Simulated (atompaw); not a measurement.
Pseudopotential generation for neon (Ne): PAW (atompaw), PBE, scalar-relativistic.

```json
{
  "Element": "Ne (Z = 10)",
  "Generator": "atompaw 4.2.0.5",
  "Type": "PAW",
  "Functional": "PBE",
  "Relativity": "scalar-relativistic",
  "Frozen core": "[He]",
  "Valence charge": "8",
  "Reference configuration": "2s2 2p5 (charge +1)",
  "Partial waves": "2s (bound): rc 0.50 bohr; 2s channel at -3 Ry: rc 0.75 bohr; 2p (bound): rc 0.75 bohr; 2p channel at 2.5 Ry: rc 0.75 bohr",
  "Local potential": "bessel scheme, radius 0.70 bohr",
  "Core correction": "smooth core density matched at 0.40 bohr",
  "Augmentation charge": "sinc compensation charge, radius 0.65 bohr; PAW radius 0.75 bohr; waves and projectors: custom rrkj gramschmidtortho"
}
```

All-electron outer shells of the reference configuration (PBE, scalar-relativistic, ld1.x):

| shell | level (eV) | outermost node (bohr) | outermost maximum (bohr) |
| --- | --- | --- | --- |
| 2s | -55.65 | 0.22 | 0.67 |
| 2p | -32.28 | – | 0.60 |

**Question.** Does this generation succeed?

**Answer.** No. atompaw 4.2.0.5 stopped with "atompaw: The overlap operator has at least one negative eigenvalue!": the overlap operator built from these waves and projectors is not positive definite.

The atompaw run behind this lasted 0.23 s of wall time on one thread (processor not recorded).
